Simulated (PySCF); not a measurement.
Molecule: SMILES [GeH3][Br], BrGeH3.

Structure with atom numbers: `[GeH3:1][Br:2]` (H(Xn): hydrogen on atom n).

Geometry PBE0-D3(BJ)/def2-SVP throughout; GIAO in PySCF 2.14, gas phase, one conformer, non-relativistic; equivalent atoms averaged; basis pcSseg-2.

(1) How do the absolute shieldings σ depend on the functional? (ppm; last column core-seconds on shared hosts with different chips, so compare them loosely; the GGAs took longer than the global hybrids here, which isn't the general rule, and the cause wasn't traced)

(2) Which nucleus moves most, in ppm?

Answers

(1) 
```
functional                    kind     Ge1     Br2  H(Ge1)  core-s
        HF            Hartree–Fock  1616.4  2951.8   26.92     5.2
       LDA                     LDA  1351.7  2764.1   25.15     9.7
       PBE                     GGA  1395.5  2766.0   25.83      11
      BLYP                     GGA  1366.3  2723.3   26.05      11
      BP86                     GGA  1381.9  2757.2   25.85      11
      OPBE                     GGA  1434.3  2795.1   25.98      11
       KT2                     GGA  1456.9  2793.5   25.90      11
       KT3                     GGA  1459.7  2779.5   26.27      11
     B97-D                     GGA  1386.9  2738.9   26.06      11
     B3LYP           global hybrid  1417.9  2786.0   26.20     9.6
      PBE0           global hybrid  1458.3  2833.9   26.07     7.4
  mPW1PW91           global hybrid  1450.5  2826.2   26.13     7.8
      WP04           global hybrid  1388.4  2717.3   26.95     9.6
     B97-2           global hybrid  1448.4  2812.6   26.22     9.5
 BHandHLYP           global hybrid  1494.1  2858.9   26.45     9.7
 CAM-B3LYP  range-separated hybrid  1439.8  2825.8   26.21      14
   wB97X-D  range-separated hybrid  1453.9  2838.9   26.28      13
   LC-wPBE  range-separated hybrid  1469.9  2878.1   26.32      17
```

(2) Ge1 (germanium bonded to Br, 3 H): from 1351.7 ppm with LDA to 1616.4 ppm with HF. The smallest spread is 1.80 ppm, at H(Ge1).

Relativistic effects, spin–orbit coupling among them, are left out; they matter for Br, Ge and for the light atoms bonded to it.

Hardware for the timed runs behind this: one thread of Arm Neoverse V1 or Arm Neoverse V2. The machines were shared with other jobs.
